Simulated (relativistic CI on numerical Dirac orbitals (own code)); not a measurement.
**Radial parameters of Fm¹⁷⁺**

Method of calculation: Dirac-Coulomb-Breit CI, separate exchange-only KLI orbitals for each configuration, model QED (radiative potential, 1s self-energy scaled to tabulated hydrogen-like ionisation energies), unscaled Slater integrals (own radial code, finite nucleus).

Slater integrals F^k, G^k are unscaled and averaged over j, outside the closed core [Xe] 4f14 5d10; ζ comes from projecting the Hamiltonian with its Breit term on Σ l·s of the shell.

- 5f3.6s2: F^2(5f,5f) = 124590, F^4(5f,5f) = 84215, F^6(5f,5f) = 63036, ζ(5f) = 6588.7 cm⁻¹; <r>(5f) = 0.8258, <r^2>(5f) = 0.7766 (bohr units).
- 5f2.6s2.6p: F^2(5f,5f) = 125440, F^4(5f,5f) = 84831, F^6(5f,5f) = 63521, ζ(5f) = 6846.4, F^2(5f,6p) = 83588, G^2(5f,6p) = 39919, G^4(5f,6p) = 33055, ζ(6p) = 166760 cm⁻¹; <r>(5f) = 0.8198, <r^2>(5f) = 0.7654, <r>(6p) = 1.182, <r^2>(6p) = 1.552 (bohr units).
- 5f5: F^2(5f,5f) = 123670, F^4(5f,5f) = 83569, F^6(5f,5f) = 62532, ζ(5f) = 6344.4 cm⁻¹; <r>(5f) = 0.8328, <r^2>(5f) = 0.7895 (bohr units).

In this model ζ of a weakly bound d, f or g electron outside closed shells comes out too small, for d by up to a factor of two or three and at times with the wrong sign; that of an outer p electron is too small as well.

Averages of the first 10 configurations, taken without configuration mixing, which lowers the lowest level and can move excited configurations by several eV; other configurations of the list can lie among them:

```json
{"Configuration": "5f3.6s2", "Parity": "odd", "States": "364", "Average energy above the lowest level (eV)": "8.5"}
{"Configuration": "5f2.6s2.6p", "Parity": "odd", "States": "546", "Average energy above the lowest level (eV)": "29.4"}
{"Configuration": "5f5", "Parity": "odd", "States": "2002", "Average energy above the lowest level (eV)": "68.0"}
{"Configuration": "5f3.6s.6p", "Parity": "even", "States": "4368", "Average energy above the lowest level (eV)": "58.1"}
{"Configuration": "5f4.6s", "Parity": "even", "States": "2002", "Average energy above the lowest level (eV)": "37.2"}
{"Configuration": "5f2.6s.6p2", "Parity": "even", "States": "2730", "Average energy above the lowest level (eV)": "81.0"}
{"Configuration": "5f.6s2.6p.6d", "Parity": "even", "States": "840", "Average energy above the lowest level (eV)": "115.3"}
{"Configuration": "5f2.6s2.5g", "Parity": "even", "States": "1638", "Average energy above the lowest level (eV)": "138.7"}
{"Configuration": "5f2.6s2.6d", "Parity": "even", "States": "910", "Average energy above the lowest level (eV)": "91.9"}
{"Configuration": "5f.6s2.6p.7s", "Parity": "even", "States": "168", "Average energy above the lowest level (eV)": "152.5"}
```

The calculation behind this needed 1.9 s (wall time) on one thread of Intel Xeon 6975P-C (Granite Rapids). The host was shared, so the time is rough.
